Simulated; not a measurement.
Reactions of CH7BSSi (`BC[SiH2]S`).

Calculated with an electronic-structure code (gas phase, PBE0-D4/def2-TZVP geometries, no zero-point term in ΔE). CBS: MP2 limit from def2 TZ/QZ plus the TZ coupled-cluster correction, frozen cores. This one scheme is used for every species, atoms too. DFT in def2-TZVPP. Open shells (•) are unrestricted, without spin–orbit coupling. Spin–orbit coupling would lower the free atoms: a little for B, C, S, Si. For Br, Ge, Se outer-core shells are correlated without core-valence functions, so the limit isn't a true one: a few kJ/mol of doubt a bond, and 10 to 20 or more in all where bonds break to atoms. Scalar relativity is left out up to krypton. Each species was taken in one conformer, which may not be the lowest. Close contacts that the SMILES don't draw, and that count in the energies: Br···B 2.32 Å in `BCBr`.

```
                                                     reaction  MP2/CBS(def2) (eV)  CCSD/CBS(def2) (eV)  PBE0-D4 (eV)
                        `BC[SiH2]S` + H–F → `BC[SiH2]F` + H₂S               -0.71                -0.81         -0.67
                      `BC[SiH2]S` → B• + C• + 7 H• + S• + Si•               38.58                37.97         38.43
`BC[SiH2]S` + `[GeH3][SeH]` → `B[CH2][GeH2][SeH]` + `[SiH3]S`                0.04                 0.07          0.12
`BC[SiH2]S` + `O[SiH2][SiH3]` → `[SiH3][SiH2]O[SiH2]S` + `BC`               -1.07                -1.10         -0.99
                        `BC[SiH2]S` + H₂O → `OC[SiH2]S` + BH₃                1.54                 1.43          1.46
                   `BC[SiH2]S` + H₂Se → `S[SiH2]C[SeH]` + BH₃                0.74                 0.77          0.86
                               `BC[SiH2]S` → `BCS` + `[SiH2]`                4.09                 3.76          3.95
                          `BC[SiH2]S` + H₂ → `BC[SiH3]` + H₂S                0.51                 0.36          0.42
                       `BC[SiH2]S` + HBr → `BCBr` + `[SiH3]S`                0.62                 0.65          0.62
```

Task: Give the CCSD(T)/CBS values in the same order. (Best estimate.)

Result: The calculation gave: -0.76, 38.38, 0.06, -1.07, 1.46, 0.77, 3.82, 0.41, 0.62 eV.

Largest T1 diagnostic: 0.014, for `[SiH2]`.

Wall times of runs on species here (2 to 13 atoms): PBE0-D4/def2-TZVPP single point (21 runs), 0.05 to 6 s each on 2 to 4 threads; CCSD(T)/def2-TZVPP single point (21 runs), 0.1 s to 16 min each on 2 to 4 threads, plus one NVIDIA H100 GPU for one of the runs; PBE0-D4/def2-TZVP relaxation (21 runs), 0.15 to 80 s each on 2 to 4 threads; PBE0-D4/def2-TZVP vibrational analysis (19 runs), 0.15 s to 3.4 min each on 2 to 4 threads. They ran on various AMD EPYC and Arm Neoverse processors (where recorded). Some hosts and some GPUs were shared, so the times are rough. The program was a development build.
